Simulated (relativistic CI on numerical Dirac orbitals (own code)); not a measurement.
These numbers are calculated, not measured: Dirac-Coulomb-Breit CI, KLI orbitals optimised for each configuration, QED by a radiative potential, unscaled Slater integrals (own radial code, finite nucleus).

The strongest absorption lines from the ground level of an ion, among the configurations computed and to levels below about 3060 eV (vacuum wavelength in Å, gf): 6.5479 (0.00047), 6.6590 (0.00087), 9.8837 (0.61).

(1) Which ion is it?
A. Ts XCVI
B. Mt LXXXVIII
C. Md LXXX
D. Ts XCIV

Answers

(1) A. Ts XCVI has 22 electrons and the ground level 3s2 3p6 3d4 3P_0; the strongest line goes to 3s2 3p5 3d5 3D°_1. The pattern of lines fixes the number of electrons, and along that sequence the line energies rise steadily with the charge (about as its square where n changes within one kind of shell, about linearly where n is kept but much faster in heavy ions where fine structure, which grows about as Z⁴, sets the gap, and irregularly where shells cross), which fixes Z. Configurations outside the model, such as inner-shell arrays, can give stronger lines. At this charge energies of transitions that change n are usually good to better than 1 %, and those within a shell (Δn = 0) to a few per cent.

LS names give the leading component of a level, which can be under half, so a name can repeat, a term be missing and a line seem to break the LS rules.

The run behind this took 2.3 s (wall time) on one thread (processor not recorded).
